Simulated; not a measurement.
C₂H₁₀Al₂O₄, charge +2, singlet, geometry from GFN2-xTB of the parent state (such geometries of metal compounds can be far from the true shape) (a state made from the parent by changing its charge); MP2/6-31G*.

Input for the program:
Input:
```yaml
crystal:
  periodic: [false, false, false]
  atoms:
    - {symbol: Al, position_ang: [1.27861664, -0.10478913, -0.00879224]}
    - {symbol: Al, position_ang: [-1.27847983, 0.10484609, 0.02037651]}
    - {symbol: C, position_ang: [-0.03670196, 1.75562341, -0.31964601]}
    - {symbol: H, position_ang: [0.98916116, 1.90607584, 0.06485734]}
    - {symbol: H, position_ang: [-0.64017985, 2.51850419, 0.18371512]}
    - {symbol: H, position_ang: [-0.01312590, 2.02294181, -1.37683142]}
    - {symbol: O, position_ang: [1.80905857, -0.01905133, 1.54985466]}
    - {symbol: H, position_ang: [2.01234836, -0.03476708, 2.47020330]}
    - {symbol: O, position_ang: [2.29792983, 0.02830284, -1.29494058]}
    - {symbol: H, position_ang: [2.83484455, 0.05258999, -2.06927220]}
    - {symbol: C, position_ang: [0.02934674, -1.75868539, -0.30314788]}
    - {symbol: H, position_ang: [-0.98713227, -1.90523122, 0.10693582]}
    - {symbol: H, position_ang: [0.64463238, -2.51665061, 0.19329687]}
    - {symbol: H, position_ang: [-0.01915844, -2.03638178, -1.35680243]}
    - {symbol: O, position_ang: [-1.77195451, 0.03449775, 1.59188330]}
    - {symbol: H, position_ang: [-1.95345427, 0.05928468, 2.51657720]}
    - {symbol: O, position_ang: [-2.32786724, -0.04076578, -1.23997014]}
    - {symbol: H, position_ang: [-2.88291617, -0.07260220, -2.00112969]}
basis:
  gaussian:
    orbitals: 6-31G*
total_charge: 2
magnetization: {spin_polarized: false}
correlation: {method: mp2}
```

Q: Write the output that the program gives for this input, abridged.

A: 
```
Functional definition: HF
1434 factors; integrals over basis functions are off by at most 6.0e-4 eV
mean field evaluation 1: about -23492.0499 eV, gradient 1.0e2 eV
mean field evaluation 2: about -23492.0743 eV, gradient 1.0e2 eV
mean field evaluation 4: about -23509.5168 eV, gradient 2.7e1 eV
mean field evaluation 8: about -23511.4201 eV, gradient 8.0e-1 eV
mean field evaluation 16: about -23511.4740 eV, gradient 1.3e-6 eV
mean field evaluation 32: about -23508.5606 eV, gradient 1.2e0 eV
mean field evaluation 64: about -23508.5672 eV, gradient 2.2e-6 eV
mean field -23511.47400329 eV, -864.0307329716 hartree, gradient 2.6e-6 eV, S^2 0.000000; 3 other end points of the search recorded, 0 dependent functions left out; unrestricted orbitals would lower it
mean field evaluation 96: about -23511.7059 eV, gradient 6.4e0 eV
unrestricted determinant -23512.99372826 eV, -864.0865818340 hartree, S^2 0.9584
16 core orbitals not correlated
reference -23511.47400329 eV, -864.0307329716 hartree; 23, 23 occupied and 109, 109 virtual orbitals, 1434 factors
second order -31.44079545 eV of doubles, -0.00000000 eV of singles
Total energy: -23542.91479874 eV, -865.1861608930 hartree
```
